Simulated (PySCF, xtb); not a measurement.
One start, two levels: Mg2F4, start arrangement: three ligands on one centre, atom Mg1.

```xyz
6

Mg    -0.2217    -0.7132    -0.3346
Mg     0.6498     1.1340     1.6098
F     -0.5292     0.2120    -2.0579
F     -1.9119    -1.5636     0.2487
F      1.1482    -2.1189    -0.5953
F      0.8648     3.0498     1.1292
```
Charge 0, spin multiplicity 1.

With GFN2-xTB in xtb 6.7.1 the first stationary point (minimum) lies 85.1 kcal/mol below the start; the atoms rearrange to a network that is three-dimensional, 7 bonds (1 F with 1 neighbour, 3 F with 2 neighbours, 1 Mg with 3 neighbours, 1 Mg with 4 neighbours); point group C3v.

Question: What does PBE0-D3(BJ)/def2-SVP, restricted, density fitting as run in PySCF 2.14.0 give from the same start?

Answer: A different structure: the first stationary point (minimum) lies 204.8 kcal/mol below the start; the atoms rearrange to a network that is planar, 6 bonds (2 F with 1 neighbour, 2 F with 2 neighbours, 2 Mg with 3 neighbours); point group D2h.
Bonds (Å): Mg1–F3 1.758, Mg1–F4 1.905, Mg1–F5 1.905, Mg2–F4 1.905, Mg2–F5 1.905, Mg2–F6 1.758; angles (°): F3–Mg1–F4 139.5, F3–Mg1–F5 139.6, F4–Mg1–F5 80.9, F4–Mg2–F5 80.9, F4–Mg2–F6 139.5, F5–Mg2–F6 139.6, Mg1–F4–Mg2 99.1, Mg1–F5–Mg2 99.1.  Bonds are judged by distance (1.2 times the sum of covalent radii, 1.32 for bridging hydrogen, 1.5 where pieces are held stiffly; atoms across a flat four-ring of two O, N, S or halogen bridges, and doubly bridged s-block atoms, are not joined).
